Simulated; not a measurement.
Program: an electronic-structure code.

The input (input.yaml):

```yaml
crystal:
  periodic: [false, false, false]
  atoms:
    - { symbol: Si, position_ang: [-0.195851, 0.167809, 0.207057] }
    - { symbol: C, position_ang: [0.096872, 0.421682, 2.074869] }
    - { symbol: H, position_ang: [-0.844368, 0.688195, 2.584166] }
    - { symbol: H, position_ang: [0.489918, -0.502712, 2.530706] }
    - { symbol: H, position_ang: [0.830955, 1.227903, 2.239629] }
    - { symbol: O, position_ang: [1.315889, -0.237216, -0.51965] }
    - { symbol: Si, position_ang: [2.382365, -1.53481, -0.915725] }
    - { symbol: H, position_ang: [1.943439, -2.23025, -2.19222] }
    - { symbol: H, position_ang: [3.768356, -0.959077, -1.11171] }
    - { symbol: H, position_ang: [2.422904, -2.572677, 0.198766] }
    - { symbol: C, position_ang: [-0.890029, 1.680422, -0.700758] }
    - { symbol: H, position_ang: [-1.860875, 1.975365, -0.270292] }
    - { symbol: H, position_ang: [-0.188771, 2.52719, -0.621998] }
    - { symbol: H, position_ang: [-1.035208, 1.440586, -1.765927] }
    - { symbol: O, position_ang: [-1.311252, -1.130616, -0.013538] }
    - { symbol: Si, position_ang: [-1.641214, -2.7945, 0.30168] }
    - { symbol: H, position_ang: [-1.330984, -3.15279, 1.748494] }
    - { symbol: H, position_ang: [-3.10813, -3.044135, 0.031581] }
    - { symbol: H, position_ang: [-0.806016, -3.688068, -0.598231] }
basis:
  gaussian: { orbitals: "6-31G" }
hamiltonian:
  xc: revpbe
  dispersion: d4
md:
  timestep: 0.25
  n_steps: 25
  ensemble: nve
  temperature: 100000.0
  initial_velocities: maxwell_boltzmann
  seed: 82863
```

Run as:

```bash
$ dft run input.yaml --threads 2 --pin off --max-ram 3072MiB --backend cpu --events-out ev --progress --plain --runs-dir out
```

Problem. Is this a sound run?

Solution. The starting temperature is far beyond what bonds survive. The program accepted the input, but its numbers aren't properties of this system. The run was cut off at its time limit.

```
md step     0: t =     0.00 fs  T = 100000.0 K  F+E_penalty+E_count = -29989.12345006 eV  E_kin = 219.741998 eV  conserved = -29769.38145188 eV  (26 SCF iters)
[... lines left out ...]
Error: SIGTERM received: run cancelled behind 272 evaluations of the mean field
```

Time and hardware: the revPBE-D4/6-31G dynamics run behind this (19 atoms in its input) was stopped at its time limit after 90 s of wall time on 2 threads of Intel Xeon at 2.7 GHz, with a peak memory of 0.2 GiB. The host was shared with other jobs. The program was a development build.
